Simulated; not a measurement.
Results at the PBE0-D4/def2-TZVP geometry: LUMO energy (ωB97M-V/def2-TZVPP) 0.37 eV; HOMO energy (ωB97M-V/def2-TZVPP) -9.69 eV; HOMO–LUMO gap (ωB97M-V/def2-TZVPP) 10.05 eV.

Each molecule was computed in one conformer, which needn't be the lowest.

Q: Which molecule gave them?
A. `[CH3][Al]([F])[SiH2]F`
B. `F[SiH2]NC[SiH3]`
C. `[F][AlH][CH](F)[SiH3]`
D. `F[CH](F)[AlH][SiH3]`

A: D. The others give `F[SiH2]NC[SiH3]`: 1.79, -9.84, 11.63; `[F][AlH][CH](F)[SiH3]`: 0.33, -10.20, 10.53; `[CH3][Al]([F])[SiH2]F`: 0.10, -9.64, 9.74.

Wall times of runs on species here: PBE0-D4/def2-TZVP relaxation (4 runs), 18 to 40 s each. They ran on 4 threads of various AMD EPYC, Arm Neoverse and Intel Xeon processors. Shared hosts; development build.
